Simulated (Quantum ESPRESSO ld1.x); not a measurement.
The numbers below are computed, except where a source is named.
The cerium ion Ce49+, 9 electrons, occupied as [He] 2s2 2p5. Code: ld1.x of Quantum ESPRESSO 7.5. Model: Dirac Kohn-Sham, relativistic LDA (MacDonald-Vosko exchange, VWN5 correlation), spin-unpolarised, spherical densities, point nucleus; open shells are shared between the two j in proportion to 2j + 1.

Normalised radial functions P(r) = r R(r) (large component), r in bohr:

r          2p1/2    3p1/2    3p3/2
0.001074  0.0252   0.0142   0.0036
0.001333  0.0326   0.0185   0.0054
0.001654  0.0427   0.0242   0.0082
0.002053  0.0565   0.0319   0.0124
0.002548  0.0753   0.0426   0.0187
0.003162  0.1011   0.0572   0.0280
0.003925  0.1368   0.0774   0.0417
0.004871  0.1862   0.1052   0.0619
0.006045  0.2543   0.1436   0.0912
0.007503  0.3478   0.1961   0.1333
0.009312  0.4749   0.2672   0.1928
0.01156   0.6452   0.3620   0.2752
0.01434   0.8688   0.4852   0.3864
0.0178    1.1544   0.6400   0.5313
0.02209   1.5054   0.8254   0.7115
0.02742   1.9147   1.0314   0.9208
0.03403   2.3575   1.2341   1.1399
0.04224   2.7853   1.3895   1.3292
0.05242   3.1240   1.4318   1.4252
0.06506   3.2837   1.2798   1.3440
0.08075   3.1843   0.8611   1.0023
0.1002    2.7943   0.1551   0.3591
0.1244    2.1667  -0.7539  -0.5271
0.1544    1.4409  -1.6495  -1.4585
0.1916    0.7919  -2.2326  -2.1313
0.2378    0.3434  -2.2735  -2.2796
0.2951    0.1109  -1.7885  -1.8686
0.3662    0.0249  -1.0664  -1.1591
0.4546    0.0035  -0.4616  -0.5228
0.5641    0.0003  -0.1362  -0.1614
0.7002    0.0000  -0.0252  -0.0314

2p1/2: eigenvalue -9617.3 eV, 0 radial nodes, <r> = 0.0856 bohr, 90 % of the charge inside 0.140 bohr. 3p1/2 (empty): eigenvalue -4034.7 eV, 1 radial node at r = 0.104 bohr, <r> = 0.228 bohr, 90 % of the charge inside 0.338 bohr. 3p3/2 (empty): eigenvalue -3905.9 eV, 1 radial node at r = 0.110 bohr, <r> = 0.236 bohr, 90 % of the charge inside 0.349 bohr.

The run behind this took 0.56 s of wall time on one thread (processor not recorded).
